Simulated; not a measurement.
Values are calculated unless marked as measured or tabulated.
All-electron atom: Pa39+ in [Kr] 4d10 4f6. Code: a radial shooting solver on a logarithmic mesh with Libxc functionals. Model: Dirac Kohn-Sham, PBE, spin-unpolarised, spherical densities, finite nucleus; open shells fill j = l - 1/2 first; Fermi nuclear charge, rms radius 5.6995 fm.

Normalised radial functions P(r) = r R(r) (large component), r in bohr:

```
   r/bohr * 4s1/2, o 4f5/2, + 4f7/2 (the largest magnitude, 2.12, reaches the edge; | marks zero, & curves that meet)
0.0005514                             &  *
0.0006267                             &  *
0.0007122                             &  *
0.0008095                             &  *
  0.00092                             &   *
 0.001046                             &   *
 0.001188                             &   *
 0.001351                             &    *
 0.001535                             &    *
 0.001745                             &    *
 0.001983                             &     *
 0.002254                             &     *
 0.002562                             &     *
 0.002911                             &      *
 0.003309                             &      *
 0.003761                             &      *
 0.004274                             &      *
 0.004858                             &       *
 0.005521                             &       *
 0.006275                             &      *
 0.007132                             &      *
 0.008106                             &      *
 0.009213                             &     *
  0.01047                             &    *
   0.0119                             &   *
  0.01353                             & *
  0.01537                             &
  0.01747                           * &
  0.01986                         *   &
  0.02257                       *     &
  0.02565                     *       &
  0.02916                   *         &
  0.03314                  *          &
  0.03766                  *          +o
   0.0428                  *          |&
  0.04865                    *        |&
  0.05529                       *     | &
  0.06284                           * | &
  0.07142                             |  &
  0.08118                             |   +o   *
  0.09226                             |     &      *
   0.1049                             |       &       *
   0.1192                             |         +o    *
   0.1355                             |            &*
    0.154                             |       *       &
    0.175                             *                 +o
   0.1989                    *        |                    &
    0.226           *                 |                      &
   0.2569     *                       |                       &
    0.292  *                          |                       &
   0.3318   *                         |                     &
   0.3771      *                      |                   &
   0.4286            *                |               o+
   0.4872                 *           |            &
   0.5537                      *      |        &
   0.6293                         *   |     &
   0.7153                           * |  &
   0.8129                            *| &
   0.9239                             *&
     1.05                             &
    1.193                             &
    1.356                             &
    1.542                             &
    1.752                             &
```

4s1/2: eigenvalue -2715.1 eV, 3 radial nodes at r = 0.0158, 0.0655, 0.175 bohr, <r> = 0.314 bohr, 90 % of the charge inside 0.447 bohr. 4f5/2: eigenvalue -1726.6 eV, 0 radial nodes, <r> = 0.315 bohr, 90 % of the charge inside 0.475 bohr. 4f7/2 (empty): eigenvalue -1712.9 eV, 0 radial nodes, <r> = 0.319 bohr, 90 % of the charge inside 0.479 bohr.

Timing: the calculation behind this took 0.16 s of wall time on one thread (processor not recorded).
